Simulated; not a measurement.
Two members of one family (Series BeX2), computed with an electronic-structure code in the gas phase. The two geometries come from different levels. Binding counts from free atoms in the multiplicity of their measured ground term, without zero-point energy. The structures are stationary points that may keep the symmetry of their start.

First: Be(CCH)2 (singlet, charge 0, r2SCAN-D4/def2-SVP geometry).

Cartesian coordinates in Å:
```
Be -0.001 -0.005 -0.001
C -0.689 -0.283 1.454
C -1.205 -0.490 2.548
H -1.659 -0.672 3.508
C 0.687 0.277 -1.457
C 1.205 0.492 -2.548
H 1.661 0.681 -3.505
```

```tsv
level	HOMO (eV)	LUMO (eV)	gap (eV)	binding per atom (eV)
r2SCAN-D4/def2-TZVP	-7.22	-2.02	5.20	4.81
r2SCANh-D4/def2-TZVP	-7.66	-1.72	5.94	4.76
PBE0-D4/def2-SVP	-8.11	-1.41	6.70	4.87
PBE0-D4/def2-TZVPD	-8.19	-1.47	6.71	4.82
ωB97X-V/def2-TZVP	-10.53	0.60	11.13	4.73
```

Second: BeMe2 (singlet, charge 0, r2SCAN-D4/def2-TZVP geometry).

```xyz
9

Be   -0.007   -0.003   -0.002
C    -0.583    1.524   -0.404
H    -1.554    1.738    0.059
H    -0.719    1.645   -1.485
H     0.099    2.319   -0.083
C     0.581   -1.525    0.404
H     0.796   -1.613    1.474
H     1.513   -1.761   -0.122
H    -0.126   -2.325    0.159
```

Estimate the same table for the second.


| level | HOMO (eV) | LUMO (eV) | gap (eV) | binding per atom (eV) |
| --- | --- | --- | --- | --- |
| r2SCAN-D4/def2-TZVP | -6.96 | 0.17 | 7.13 | 3.70 |
| r2SCANh-D4/def2-TZVP | -7.47 | 0.30 | 7.77 | 3.69 |
| PBE0-D4/def2-SVP | -8.07 | 0.50 | 8.58 | 3.72 |
| PBE0-D4/def2-TZVPD | -8.07 | 0.00 | 8.07 | 3.70 |
| ωB97X-V/def2-TZVP | -10.52 | 1.36 | 11.88 | 3.68 |

Run times: 20 timed runs behind this (inputs of 7 to 9 atoms) needed 0.35 to 24 s of wall time each (median 1.6 s), on 4 threads of Arm Neoverse V2. Of these: PBE0-D4/def2-SVP single point (2 runs), 0.35 to 0.4 s each; PBE0-D4/def2-TZVPD single point (4 runs), 0.8 to 13 s each. The times give a sense of scale, and aren't a controlled comparison. The hosts were shared, so the times are rough. The program was a development build.
